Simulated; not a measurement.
`NC1=C[SiH]1Cl` + SiH₄ → `NC1=C[SiH]1[SiH3]` + HCl  (formal exchange of groups at the Si–Cl bond)

Program: an electronic-structure code. Geometries: PBE0-D4/def2-TZVP. ΔE: electronic, gas phase. CCSD(T)/CBS is the MP2 limit (def2-TZVPP, def2-QZVPP) plus CCSD(T) − MP2 in def2-TZVPP, frozen cores. This one scheme is used for every species. DFT in def2-TZVPP. One conformer a species, not always the lowest.

`NC1=C[SiH]1Cl`:

```xyz
9

N    -1.398   -0.855    0.514
C    -0.372   -0.120    0.056
C    -0.085    1.193   -0.137
Si    1.267    0.161   -0.618
Cl    2.971   -0.091    0.512
H    -1.282   -1.841    0.655
H    -2.172   -0.414    0.981
H    -0.599    2.129    0.039
H     1.670   -0.162   -2.001
```

SiH₄:

Z-matrix (Å, degrees):
```
Si
H 1 1.485
H 1 1.485 2 109.5
H 1 1.485 2 109.5 3 -120.0
H 1 1.485 2 109.5 3 120.0
```

`NC1=C[SiH]1[SiH3]`:

Z-matrix (Å, degrees):
```
Si
Si 1 2.336
C 1 1.820 2 120.7
C 1 1.802 2 122.3 3 51.4
H 1 1.493 2 112.5 3 -150.1
H 2 1.490 1 111.0 3 -143.8
H 2 1.487 1 109.5 3 -23.8
H 2 1.490 1 111.3 3 96.5
N 3 1.347 1 152.8 2 -70.3
H 4 1.081 1 153.6 2 77.2
H 9 1.007 3 119.5 1 -170.9
H 9 1.003 3 119.1 1 -17.1
```

HCl:

Z-matrix (Å, degrees):
```
Cl
H 1 1.279
```

CCSD(T)/CBS gives +104.6 kJ/mol.

Question: Another level gave +111.9 kJ/mol. Which?
A. CCSD/def2-TZVPP
B. ωB97M-V/def2-TZVPP
C. HF/def2-TZVPP
D. PBE-D4/def2-TZVPP

Answer: B. ωB97M-V 111.9, HF/def2-TZVPP 126.4, CCSD/def2-TZVPP 105.0, PBE-D4 91.1 kJ/mol.

Largest T1 diagnostic among the species: 0.014.

In def2-TZVPP, CCSD(T) changes the Hartree–Fock value by −24.0 kJ/mol (the triples alone add −2.6 kJ/mol) and MP2 changes it by −15.0 kJ/mol. From PBE to PBE0 (25 % exact exchange), in def2-TZVPP and without D4, ΔE moves by +5.7 kJ/mol.

CCSD(T)/CBS has its own doubt, a few kJ/mol and more with outer-core shells, so smaller differences from it don't rank the levels.

Wall-clock times of runs on species here (2 to 12 atoms): B97M-V/def2-TZVPP single point (2 runs), 0.7 to 2 s each on 2 threads; PBE0-D4/def2-TZVP vibrational analysis (2 runs), 1.5 to 9 s each on 2 threads; CCSD(T)/def2-QZVPP single point (2 runs), 0.95 to 12 s each on 2 threads; CCSD(T)/def2-TZVPP single point (4 runs), 0.25 s to 2.6 min each on 2 to 4 threads. They ran on Arm Neoverse V1 or Intel Xeon Platinum 8488C (where recorded). Some hosts were shared, and the program was a development build.
